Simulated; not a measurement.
Polarisabilities and homonuclear dispersion coefficients (atomic units). Method: scalar-relativistic Kohn-Sham, LB94 model potential, spin-unpolarised, spherical densities, finite nucleus; Fermi nuclear charge, rms radius of each element as measured or else 0.836 A^(1/3) + 0.57 fm; computed with a radial shooting solver on a logarithmic mesh with Libxc functionals. Response by self-consistent Sternheimer equations with the Hartree and adiabatic LDA kernel, the relativistic mass of each level held fixed and spin-orbit coupling left out. For heavy and open-shell atoms this level of theory can miss by tens of per cent. "Uncoupled" leaves out the induced potential. Quadrupole and octupole values are given only where no p, d or f shell is open.

species      configuration  alpha1 (bohr^3)  alpha1, uncoupled  alpha2 (bohr^5)  alpha3 (bohr^7)     C6     C8  recommended alpha1
Ge+      [Ar] 3d10 4s2 4p1            15.83              25.04                -                -  84.95      -                   -
Os+      [Xe] 4f14 5d6 6s1            23.26              41.49                -                -  185.4      -                   -
Pb+               [Hg] 6p1            21.90              36.85                -                -  180.2      -                   -
Sm            [Xe] 4f6 6s2            135.3              247.7                -                -   1937      -          192 +/- 20
Sr+               [Kr] 5s1            58.40              80.34             1994             9342  431.1  30390                   -
Np        [Rn] 5f4 6d1 7s2            108.8              207.5                -                -      -      -          151 +/- 20
S             [Ne] 3s2 3p4            20.06              30.57                -                -  137.3      -        19.4 +/- 0.1
Pr+           [Xe] 4f3 6s1            65.88              107.2                -                -  575.0      -                   -
Tb+           [Xe] 4f9 6s1            48.85              76.64                -                -  371.9      -                   -

Recommended values: Schwerdtfeger and Nagle, table of static dipole polarisabilities (2023 update), measured or computed.

Beside tabulated values, note that spin-unpolarised runs miss the spin-polarisation part of the exchange energy of open shells.

Run times: 9 timed runs behind this took 0.55 to 6 s of wall time each (median 1.6 s), on one thread (processor not recorded).
